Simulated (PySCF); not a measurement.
**$^{15}$N chemical shifts**

PySCF calculation with σ from GIAO-PBE0/pcSseg-1 and structure optimised with GFN2-xTB; non-relativistic, no solvent model, fast rotation and ring inversion assumed for equivalent nuclei, single conformer.

Shieldings were converted by a linear fit to measured shifts: $^{15}$N (scatter 6.3 ppm rms vs CH3NO2, solution or neat liquid). Occasional misses reach two or three times the rms, and more in compound classes unlike the fitted ones.

(1) Give the $^{15}$N shifts of `CCN[SiH2]SC(C)C`, `CC(C)([SiH2]N)SCC#N`, `C/N=C/C1(N[SiH2]S)CC1`, `CC(C)(CN)CS[SiH3]`.

(2) Match the shifts -10.2, -36.2, -106.0, -354.9, -378.1 ppm to `FC[Si@@H]1C[C@@H](C(F)F)N1`, `CC(C)CN(C)[SiH2]S`, `N#CCOC(=S)CF`, `C/C(=N\C[SiH3])C(F)(F)F`, `C=C[Si@@H](Cl)N=C`.

Answers

(1) 
```tsv
compound	environment	δ (ppm)
CCN[SiH2]SC(C)C	nitrogen bonded to C, Si, H	-364.7
[CH3:1][C:2]([CH3:3])([SiH2:4][NH2:5])[S:6][CH2:7][C:8]#[N:9]	N9: nitrile nitrogen	-113.6
[CH3:1][C:2]([CH3:3])([SiH2:4][NH2:5])[S:6][CH2:7][C:8]#[N:9]	N5: nitrogen bonded to Si, 2 H	-383.9
[CH3:1]/[N:2]=[CH:3]/[C:4]1([NH:5][SiH2:6][SH:7])[CH2:8][CH2:9]1	N2: imine nitrogen	-75.7
[CH3:1]/[N:2]=[CH:3]/[C:4]1([NH:5][SiH2:6][SH:7])[CH2:8][CH2:9]1	N5: nitrogen bonded to C, Si, H	-360.3
CC(C)(CN)CS[SiH3]	amine nitrogen	-366.9
```

(2) -10.2: C=C[Si@@H](Cl)N=C (imine nitrogen); -36.2: C/C(=N\C[SiH3])C(F)(F)F (imine nitrogen); -106.0: N#CCOC(=S)CF (nitrile nitrogen); -354.9: FC[Si@@H]1C[C@@H](C(F)F)N1 (nitrogen bonded to C, Si, H, in a 4-membered ring); -378.1: CC(C)CN(C)[SiH2]S (nitrogen bonded to 2 C, Si).

Time and hardware: 9 timed runs behind this (PBE0/pcSseg-1 NMR shielding; inputs of 12 to 23 atoms) needed 19 s to 2 min of wall time each (median 85 s), on one thread of various Arm Neoverse and Intel Xeon processors (where recorded). Some hosts were shared, so the times are rough.
